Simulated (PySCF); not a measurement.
PySCF was given this input:
```python
from pyscf import gto, scf, dft

mol = gto.M(
    atom='''
Sb   -0.00000000   -0.00000000   -1.35280165
Sb    0.00000000    0.00000000    1.35280165
''',
    basis='sto-3g',
    spin=2,
    verbose=4,
)

mf = dft.UKS(mol)
mf.xc = 'b3lyp'
mf.grids.atom_grid = (99, 590)
mf.grids.prune = None
mf.kernel()
```

**Question.** What does this run give for the dipole moment, <S^2>, HOMO energy, Mulliken (on the basis functions themselves) charges in atom order, nuclear repulsion energy?

**Answer.** 
The dipole moment is 0.00 D and the <S^2> is 2.001. The HOMO energy is -2.24 eV. The Mulliken (on the basis functions themselves) charges in atom order is Sb1 0.00, Sb2 0.00. The nuclear repulsion energy is 508.7183 Eh.

These values belong to the triplet that `spin=2` sets. The ground state of Sb2 is a singlet.
